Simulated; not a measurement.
Input:
A basis named .json is the Basis Set Exchange file of that set.

Input:
```yaml
crystal:
  periodic: [false, false, false]
  atoms:
    - {symbol: F, position_ang: [-0.92925186, 1.15465576, -0.28867094]}
    - {symbol: C, position_ang: [-0.47716006, 0.04464233, 0.31775044]}
    - {symbol: F, position_ang: [-1.09408911, -1.01463247, -0.23142999]}
    - {symbol: Cl, position_ang: [1.28023052, -0.09512174, 0.08181567]}
    - {symbol: H, position_ang: [-0.69088967, 0.08900590, 1.38353929]}
basis:
  gaussian:
    orbitals: aug-cc-pV_Q+d_Z.json
hamiltonian:
  xc: hf
magnetization: {spin_polarized: true, initial_magnetization: 2}
```

**Question.** Predict the final energy.

**Answer.** -696.71283 Eh (HF/aug-cc-pV(Q+d)Z). The basis has 375 functions.

This state (charge 0, triplet) is run at the relaxed geometry of the species with charge 0 and multiplicity 1, and is a spin state other than that species' own.
